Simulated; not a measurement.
Reactions of `[BH2][AlH][BH]O`.

Program: an electronic-structure code. Geometries: PBE0-D4/def2-TZVP. ΔE: electronic, gas phase. CBS: MP2 limit from def2 TZ/QZ plus the TZ coupled-cluster correction, frozen cores. This one scheme is used for every species. One conformer a species, not always the lowest.

Problem. Order these by ΔE at CCSD(T)/CBS, lowest first. (Best estimate.)
A. `[BH2][AlH][BH]O` + `[CH3][AlH][S][SiH3]` → `[BH2][AlH][AlH][CH3]` + `OBS[SiH3]`
B. `[BH2][AlH][BH]O` + `CN[SiH3]` → `[BH2][AlH][N](C)[SiH3]` + `BO`
C. `[BH2][AlH][BH]O` + `O=C[SiH2][SiH3]` → `O=C[SiH2]BO` + `[BH2][AlH][SiH3]`
D. `[BH2][AlH][BH]O` + `CC(O)S` → `[BH2][AlH][OH]` + `CC(S)BO`
E. `[BH2][AlH][BH]O` + `C#CC` → `CC#CBO` + `[BH2][AlH2]`
F. `[BH2][AlH][BH]O` + `OCO` → `OBOCO` + `[BH2][AlH2]`

Solution. D (-265.2 kJ/mol), F (-165.0 kJ/mol), B (-140.8 kJ/mol), E (-87.4 kJ/mol), C (-43.2 kJ/mol), A (+19.3 kJ/mol).

Largest T1 diagnostic: 0.017, for `O=C[SiH2]BO`.

Wall times of runs on species here: PBE0-D4/def2-TZVP vibrational analysis (12 runs), 13 s to 3.4 min each. They ran on 2 to 4 threads of various AMD EPYC, Arm Neoverse and Intel Xeon processors (where recorded). Some shared hosts; development build.
